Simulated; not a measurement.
Total energies of Mn(C5H4F)2 (C₁₀H₈F₂Mn) from the program at PBE-D4/def2-TZVP, gas phase (1 Eh = 27.2114 eV = 2625.5 kJ/mol). The reference geometry is relaxed at r2SCAN-D4/def2-SVP.

```json
{"state": "charge 0 sextet", "geometry": "reference", "energy (Eh)": "-1735.89725"}
{"state": "charge 1 quintet", "geometry": "reference", "energy (Eh)": "-1735.65629"}
{"state": "charge -1 quintet", "geometry": "reference", "energy (Eh)": "-1735.91639"}
{"state": "charge 0 doublet", "geometry": "relaxed at r2SCAN-D4/def2-SVP", "energy (Eh)": "-1735.93284"}
{"state": "charge 0 quartet", "geometry": "relaxed at r2SCAN-D4/def2-SVP", "energy (Eh)": "-1735.89727"}
```

Other spin states of the ions weren't run at this level and may lie lower.

Task: Work out the vertical ionisation energy to the quintet.

Result: E(charge 1 quintet) − E(charge 0 sextet) = -1735.65629 − (-1735.89725) = 0.24096 Eh = 6.56 eV. For comparison, −ε of the highest occupied level of the spin that leaves is 4.06 eV at this level, 2.50 eV less.

Task: Work out the vertical electron affinity, to the quintet.

Result: E(charge 0 sextet) − E(charge -1 quintet) = -1735.89725 − (-1735.91639) = 0.01914 Eh = 0.52 eV. The basis lacks diffuse functions, which makes affinities too small.

Task: Give the fundamental gap IE − EA, the Mulliken electronegativity (IE + EA)/2 and the hardness (IE − EA)/2.

Result: From the values in Eh: IE − EA = 0.24096 − 0.01914 = 0.22182 Eh = 6.04 eV; (IE + EA)/2 = 3.54 eV; (IE − EA)/2 = 3.02 eV.

Task: Which of the charge 0 states is lowest, and how far above it are the others?

Result: The doublet. sextet: -1735.89725 − (-1735.93284) = 0.03559 Eh = 93.4 kJ/mol; quartet: -1735.89727 − (-1735.93284) = 0.03557 Eh = 93.4 kJ/mol.

At PBE-D4/def2-TZVP the charge 1 quintet is spin-contaminated (final ⟨S²⟩ up to 6.17, 6.00 for a pure state). At PBE-D4/def2-TZVP the gap within one spin of the charge 1 quintet nearly closes, so an electron or hole may be smeared out by delocalisation error. At PBE-D4/def2-TZVP the highest occupied level of the charge -1 quintet lies above zero (up to 2.11 eV). By energy differences its removal costs 0.52 eV (vertical, to the charge 0 sextet, at PBE-D4/def2-TZVP), but a doublet of that charge lies lower, at -0.45 eV.

Time and hardware: 5 timed runs behind this (PBE-D4/def2-TZVP single point; inputs of 21 atoms) took 22 to 33 s of wall time each (median 26 s), on 8 threads of Arm Neoverse N1. Launch command: `dft run in.yaml --threads 8 --pin off --events-out ev --progress --plain --max-ram 19148MiB`. The hosts were shared, so the times are rough. The program was a development build.
